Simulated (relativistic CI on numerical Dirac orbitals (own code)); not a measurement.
# Level scheme of Md XC

Computed by Dirac-Coulomb-Breit CI, KLI orbitals optimised for each configuration, a model potential for QED, unscaled Slater integrals (own radial code, finite nucleus).

Configuration list (outside the closed core [Ne]): 3s2, 3s.3p, 3p2, 3s.3d, 3d2, 3p.3d, 3p.4s, 3s.4s, 3d.4s, 3s.4p, 3s.4d, 3s.4f, 3s.5s, 3s.5p, 4s2, 3s.5d, 3s.5f, 3s.5g, 3s.6s, 3s.6p, 3s.6d. Levels of other configurations are missing.

```csv
No.,Configuration,Term,J,E (eV),%,Next component (%),Lifetime (s)
1,3s2,1S,0,0.00,99,,
2,3s.3p,3P°,0,237.89,100,,
3,3s.3p,3P°,1,263.18,69,31 1P°,2.31e-11
4,3p2,3P,0,561.60,67,32 1S,3.82e-12
5,3s.3p,3P°,2,1966.81,100,,4.09e-11
6,3s.3p,1P°,1,2022.44,68,31 3P°,1.72e-14
7,3p2,1D,2,2253.96,42,21 3P,3.10e-13
8,3p2,3P,1,2266.89,99,1 3s.3d 3D,2.47e-14
9,3s.3d,3D,1,2283.22,99,1 3p2 3P,2.84e-14
10,3s.3d,3D,2,2316.82,46,23 3p2 1D,1.40e-14
11,3p.3d,3F°,2,2535.83,75,20 1D°,9.36e-12
12,3p.3d,3D°,1,2593.52,51,32 1P°,2.33e-14
13,3s.3d,3D,3,2628.95,100,,7.20e-13
14,3s.3d,1D,2,2654.06,65,34 3D,4.18e-13
15,3p.3d,3P°,2,2913.81,48,35 3D°,6.70e-13
16,3p.3d,3F°,3,2919.72,47,31 1F°,8.12e-13
17,3p2,3P,2,4005.35,66,34 1D,1.17e-14
18,3p2,1S,0,4035.35,67,33 3P,1.18e-14
19,3p.3d,3D°,2,4288.23,53,22 1D°,1.35e-14
20,3p.3d,3F°,3,4302.07,52,38 1F°,1.41e-14
21,3p.3d,3P°,1,4303.45,56,39 3D°,1.33e-14
22,3p.3d,3P°,0,4303.64,100,,1.32e-14
23,3d2,3F,2,4588.26,69,26 1D,1.58e-14
24,3p.3d,3F°,4,4617.36,100,,2.46e-14
25,3d2,3P,0,4630.08,64,36 1S,1.50e-14
26,3p.3d,1D°,2,4634.30,44,44 3P°,2.27e-14
27,3p.3d,3D°,3,4659.76,68,31 1F°,2.29e-14
28,3p.3d,1P°,1,4679.42,62,28 3P°,2.16e-14
29,3d2,3F,3,4928.13,100,,3.07e-14
30,3d2,3P,2,4945.30,50,26 1D,2.94e-14
```

Energies count from the lowest computed level; ° marks odd parity; lifetimes are radiative, by E1, M1, E2, M2 decay to levels of this space only; some are left blank where a channel outside the calculation adds to the decay or the decay crosses a small, uncertain gap.

The mean weight of the leading LS term, summed over parents, in these 30 levels is 71 %, and that of the leading jj configuration (from the same eigenvectors) 97 %, so jj coupling describes them better and the LS labels are nominal.

At this charge energies of transitions that change n are usually good to better than 1 %, and those within a shell (Δn = 0) to a few per cent.

LS names give the leading component of a level, which can be under half, so a name can repeat, a term be missing and a line seem to break the LS rules.

Timing: the calculation behind this needed 0.84 s of wall time on one thread (processor not recorded).
